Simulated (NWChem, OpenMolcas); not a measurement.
**CH2BCl2F (SMILES FB(Cl)CCl): the dipole moment, rung by rung**

The species is CH2BCl2F (7 atoms), meant as a singlet with charge 0. As SMILES, `FB(Cl)CCl`. Geometry: relaxed at PBE0-D4/def2-TZVP. This is one conformer, not always the lowest.

| atom | x (Å) | y (Å) | z (Å) |
| --- | --- | --- | --- |
| F | 1.4494 | -0.7682 | 1.0187 |
| B | 0.3549 | -0.7469 | 0.2901 |
| Cl | -0.2485 | -2.2637 | -0.3335 |
| C | -0.3567 | 0.6161 | -0.0212 |
| Cl | 0.4847 | 1.2038 | -1.4934 |
| H | -0.2096 | 1.3643 | 0.7569 |
| H | -1.4130 | 0.5266 | -0.2633 |

Quantity: the dipole moment, in D. The values are calculated.

| level | kind | program | value (D) | CPU time |
| --- | --- | --- | --- | --- |
| HF/6-31G* (spherical functions) | Hartree–Fock | OpenMolcas | 2.18 | – |
| SVWN5/6-31G* (spherical functions) | LDA | OpenMolcas | 1.82 | – |
| BLYP/6-31G* (spherical functions) | GGA | OpenMolcas | 1.78 | – |
| PBE/6-31G* (spherical functions) | GGA | OpenMolcas | 1.79 | – |
| r2SCAN/6-31G* (spherical functions) | meta-GGA | OpenMolcas | 1.91 | – |
| M06-2X/6-31G* (spherical functions) | hybrid meta-GGA | OpenMolcas | 1.94 | – |
| PBE0/6-31G* (spherical functions) | global hybrid | OpenMolcas | 1.91 | – |
| B3LYP/6-31G* (Cartesian functions) | global hybrid | NWChem | 1.88 | 36 s |

The values span 1.78 to 2.18 D. Magnitudes only. CPU times are rough (shared hosts): they show what a rung costs within a factor of a few.

Hardware for the timed runs behind this: one thread of Arm Neoverse V1 or Intel Xeon Platinum 8488C (Sapphire Rapids). The machines were shared with other jobs.
